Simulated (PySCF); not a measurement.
PySCF was given this input:
```python
from pyscf import gto, scf, dft

mol = gto.Mole()
mol.atom = '''
    Te    0.00024344   -0.00520567    0.19683257
    Cl    1.52359952   -1.93354330   -0.20364566
    Cl    1.93806377    1.52729837   -0.11262876
    Cl   -1.52397184    1.94150491   -0.09739239
    Cl   -1.93843609   -1.51933676   -0.18840929
'''
mol.basis = '3-21g'
mol.charge = -1
mol.spin = 1
mol.verbose = 5
mol.build()

mf = dft.UKS(mol)
mf.xc = 'b3lyp'
mf.kernel()
```

Problem. What does this run give for the total energy, nuclear repulsion energy, <S^2>, HOMO energy?

Solution. 
```json
{
  "total_energy": "-8417.5249 Eh",
  "nuclear_repulsion_energy": "988.9836 Eh",
  "<S^2>": "0.751",
  "HOMO energy": "-2.64 eV"
}
```

These values belong to the state on which the SCF converged, which isn't shown to be the lowest.
